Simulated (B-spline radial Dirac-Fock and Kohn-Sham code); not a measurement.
## Magnetic form factor of the 5d shell of Fr¹²⁺

System: francium as Fr¹²⁺, [Xe] 4f14 5d7.

Model: relativistic Hartree-Fock (Dirac-Fock) wave functions, averaged over the configuration. Program: a B-spline atomic structure program. ⟨j_K⟩ is the integral of the 5d radial density with the spherical Bessel function j_K(4πsr), s = sin θ/λ.

```csv
s (Å⁻¹),⟨j0⟩,⟨j2⟩,⟨j4⟩
0,1.0000,0.0000,0.0000
0.05,0.9814,0.0074,0.0000
0.1,0.9273,0.0287,0.0003
0.15,0.8428,0.0609,0.0014
0.2,0.7356,0.0999,0.0042
0.25,0.6147,0.1407,0.0095
0.3,0.4896,0.1786,0.0177
0.35,0.3687,0.2096,0.0290
0.4,0.2590,0.2309,0.0429
0.45,0.1651,0.2411,0.0587
0.5,0.0897,0.2402,0.0753
0.6,-0.0054,0.2103,0.1058
0.7,-0.0384,0.1575,0.1259
0.8,-0.0326,0.0999,0.1313
0.9,-0.0098,0.0507,0.1226
1,0.0145,0.0161,0.1039
1.1,0.0325,-0.0033,0.0803
1.2,0.0416,-0.0105,0.0564
1.4,0.0388,-0.0036,0.0187
1.6,0.0232,0.0106,0.0000
```

Radial moments of the shell: ⟨r²⟩ = 1.019, ⟨r⁴⟩ = 1.502, ⟨r⁶⟩ = 2.991 in powers of bohr.

Values without a named source are computed, but for edge energies of neutral atoms, which are taken from tables.
